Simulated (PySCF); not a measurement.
Core binding energy against partial charge

Species: C5H10GeN2Si.
Bonds: C1–C2 (double), C2–C3, C3–C4 (aromatic), C4–N5 (aromatic), N5–Ge6, N5–N7 (aromatic), N7–C8 (aromatic), C8–Si9, C3–C8 (aromatic). Hydrogens: H10, H11 on C1; H12 on C2; H13 on C4; H14, H15, H16 on Ge6; H17, H18, H19 on Si9.

Binding energies: delta-SCF UKS SCAN, pcX-2 on the ionised atom, pcseg-1 elsewhere, spin-free X2C (PySCF). Charges: PBE0/pcSseg-1 ground-state density, for the ionised atom.

```
atom                          environment  C 1s (eV)  Mulliken (e)  IAO (e)  Hirshfeld (e)  ESP (e)
  C1                 terminal =CH2 carbon     289.59        -0.133   -0.318         -0.108   -0.437
  C8          substituted aromatic carbon     290.01        +0.005   -0.199         -0.075   +0.192
  C3          substituted aromatic carbon     290.12        -0.414   -0.076         -0.048   -0.068
  C2                     alkene CH carbon     290.51        -0.153   -0.134         -0.047   -0.153
  C4  aromatic CH next to a ring nitrogen     290.74        +0.345   -0.098         -0.022   -0.191
```

Q: How well does each charge scheme correlate with the binding energies over these sites?

A: Hirshfeld: r = 0.95, slope 13.1 eV per e; IAO: r = 0.79, slope 3.7 eV per e; Mulliken: r = 0.50, slope 0.8 eV per e; ESP: r = 0.20, slope 0.4 eV per e. Hirshfeld charges have the highest r, on only 5 points.

Q: The point-charge model writes a binding energy as kq + V + constant, with V the potential of the other atoms' charges at the site. What does it give with the IAO charges?

A: V = Σ 14.40 eV Å × q/r over all other atoms: +2.96 eV at C1, -0.46 eV at C8, -2.54 eV at C3, -0.57 eV at C2, -0.66 eV at C4. Fitting binding energy − V to q gives k = 22.8 eV per e and leaves an rms residual of 0.47 eV, against 0.24 eV for the fit on q alone. The model has no term for differences in relaxation between sites.

Spin contamination (⟨S²⟩ against 0.75 for a pure doublet) is marked for C 1s of C2 (0.87), which makes this value less certain. Geometry: PBE0-D3(BJ)/def2-SVP, one conformer, isolated molecule.

The values belong to the conformer `[CH2:1]=[CH:2][c:3]1[cH:4][n:5]([GeH3:6])[n:7][c:8]1[SiH3:9]`: C1–C2–C3–C4 -3°.

Timing: of two timed runs behind this (inputs of 19 atoms), the shorter took 2 min of wall time and the longer 8.1 min, on one thread of Arm Neoverse N1. For example: PBE0/pcSseg-1 NMR shielding, 2 min. The hosts were shared with other jobs, which can slow a run.
